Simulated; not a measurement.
Species: Sg5+. Configuration: [Rn] 5f14 6d1.

All-electron calculation, scalar-relativistic Kohn-Sham, Slater X-alpha with alpha = 0.558, spin-polarised, spherical densities, point nucleus; open shells are filled with parallel spins first (spin-orbit coupling, left out, can overturn this in heavy ions). Program: a radial shooting solver on a logarithmic mesh with Libxc functionals.

Energy parts (eV):
part                   energy
total             -1099408.20
kinetic            1407610.90
electron-nucleus  -2886062.94
Hartree             392288.87
exchange            -13245.04

Orbitals (lengths in bohr, moments of r in powers of bohr; <r^-3> diverges for s and p1/2; r(90%) holds 90 % of the orbital's charge):
orbital  occ.  eigenvalue (eV)  r(90%)      <r>       <r^4>  <r^-3>
1s up       1        -166237.8  0.0205  0.01082   8.696e-08       -
1s down     1        -166237.8  0.0205  0.01082   8.696e-08       -
2s up       1        -32959.63  0.0717  0.04547  0.00001102       -
2s down     1        -32959.60  0.0717  0.04547  0.00001102       -
2p up       3        -25575.79  0.0735  0.04471  0.00001222   89090
2p down     3        -25575.77  0.0735  0.04471  0.00001222   89090
3s up       1        -8711.534   0.174   0.1182   0.0003910       -
3s down     1        -8711.525   0.174   0.1182   0.0003910       -
3p up       3        -6728.550   0.190   0.1265   0.0005417   22870
3p down     3        -6728.541   0.190   0.1265   0.0005417   22870
3d up       5        -5403.686   0.180   0.1161   0.0004302    2168
3d down     5        -5403.670   0.180   0.1161   0.0004302    2168
4s up       1        -2434.435   0.362   0.2530    0.007442       -
4s down     1        -2434.416   0.362   0.2530    0.007441       -
4p up       3        -1793.176   0.404   0.2804     0.01152    6455
4p down     3        -1793.156   0.404   0.2804     0.01152    6455
4d up       5        -1289.344   0.426   0.2896     0.01406   571.9
4d down     5        -1289.322   0.426   0.2896     0.01406   571.9
4f up       7        -799.4542   0.423   0.2773     0.01345   133.3
4f down     7        -799.4336   0.423   0.2773     0.01345   133.3
5s up       1        -628.4733   0.711   0.5054      0.1135       -
5s down     1        -628.4297   0.711   0.5054      0.1135       -
5p up       3        -418.6161   0.824   0.5808      0.2031    1766
5p down     3        -418.5755   0.824   0.5808      0.2031    1766
5d up       5        -240.7162   0.962   0.6644      0.3730   134.0
5d down     5        -240.6674   0.961   0.6642      0.3725   134.0
5f up       7         -78.4858    1.34   0.8665       1.433   19.49
5f down     7         -78.3275    1.33   0.8641       1.406   19.56
6s up       1        -140.9144    1.52    1.078       2.373       -
6s down     1        -140.6191    1.52    1.076       2.352       -
6p up       3         -89.6696    1.93    1.349       5.978   303.4
6p down     3         -89.0894    1.92    1.344       5.881   306.7
6d up       1         -49.4331    2.69    1.853       22.35   14.27
6d down     0         -48.4700    2.68    1.844       22.01   14.56

The highest occupied level is 6d up at -49.433 eV. Spin moment in Bohr magnetons: 1. The density falls to 0.001 e/bohr^3 at r = 3.14 bohr.

Cost: the run behind this needed 0.35 s (wall time) on one thread (processor not recorded).
